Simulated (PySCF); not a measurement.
## Magnetic susceptibility: SMILES C#C/C(C)=C\C#CC=C, C$_{9}$H$_{8}$

Molfile (atoms numbered from 1):
```
C9H8
     RDKit          3D

 17 16  0  0  0  0  0  0  0  0999 V2000
   -1.3764    2.5745    0.1376 C   0  0  0  0  0  0  0  0  0  0  0  0
   -1.5472    1.3863    0.0843 C   0  0  0  0  0  0  0  0  0  0  0  0
   -1.7998   -0.0014    0.0232 C   0  0  0  0  0  0  0  0  0  0  0  0
   -3.2409   -0.4095    0.0245 C   0  0  0  0  0  0  0  0  0  0  0  0
   -0.7903   -0.8926   -0.0324 C   0  0  0  0  0  0  0  0  0  0  0  0
    0.5628   -0.5380   -0.0342 C   0  0  0  0  0  0  0  0  0  0  0  0
    1.7397   -0.2561   -0.0367 C   0  0  0  0  0  0  0  0  0  0  0  0
    3.1020    0.0821   -0.0387 C   0  0  0  0  0  0  0  0  0  0  0  0
    4.0800   -0.8197   -0.0926 C   0  0  0  0  0  0  0  0  0  0  0  0
   -1.2089    3.6089    0.1830 H   0  0  0  0  0  0  0  0  0  0  0  0
   -3.7331   -0.0468    0.9271 H   0  0  0  0  0  0  0  0  0  0  0  0
   -3.7563    0.0310   -0.8292 H   0  0  0  0  0  0  0  0  0  0  0  0
   -3.3374   -1.4918   -0.0218 H   0  0  0  0  0  0  0  0  0  0  0  0
   -1.0084   -1.9530   -0.0800 H   0  0  0  0  0  0  0  0  0  0  0  0
    3.3210    1.1427    0.0070 H   0  0  0  0  0  0  0  0  0  0  0  0
    5.1163   -0.5292   -0.0929 H   0  0  0  0  0  0  0  0  0  0  0  0
    3.8699   -1.8754   -0.1382 H   0  0  0  0  0  0  0  0  0  0  0  0
  1  2  3  0
  2  3  1  0
  3  4  1  0
  3  5  2  0
  5  6  1  0
  6  7  3  0
  7  8  1  0
  8  9  2  0
  1 10  1  0
  4 11  1  0
  4 12  1  0
  4 13  1  0
  5 14  1  0
  8 15  1  0
  9 16  1  0
  9 17  1  0
M  END
```

Computed, not measured: GIAO KT3/pcSseg-1 magnetisability, non-relativistic, IEF-PCM dichloromethane in PySCF 2.14.0. Geometry: GFN2-xTB.

Task: What are the magnetisability and the molar susceptibility?

Result: Isotropic -1244 × 10⁻³⁰ J/T², or -74.9 × 10⁻⁶ cm³/mol; principal values -1382, -1243, -1108 × 10⁻³⁰ J/T², anisotropy 237 × 10⁻³⁰ J/T² (root of half the summed squared differences of the principal values). The susceptibility is in cgs units.

Task: Split it along the inertial axes a, b, c into diamagnetic and paramagnetic parts about the centre of mass, with the quadrupole moment.

Result: 
| axis | χ (10⁻⁶ cm³/mol) | diamagnetic (10⁻⁶ cm³/mol) | paramagnetic (10⁻⁶ cm³/mol) | summed x² of all electrons (Å²) | quadrupole Θ (D Å) |
| --- | --- | --- | --- | --- | --- |
| a | -74.6 | -431.9 | 357.3 | 399.8 | +8.84 |
| b | -67.0 | -1753.0 | 1686.0 | 88.4 | +5.71 |
| c | -83.2 | -2071.1 | 1987.9 | 13.4 | -14.55 |

Anisotropies 2χaa − χbb − χcc = +1.1 and 2χbb − χaa − χcc = +23.7 × 10⁻⁶ cm³/mol. Θ is traceless in Buckingham's convention.

The PySCF run behind this (17 atoms in its input) needed 30 s of wall time on one thread of Arm Neoverse V1, with a peak memory of 0.79 GiB. The host was shared with other jobs.
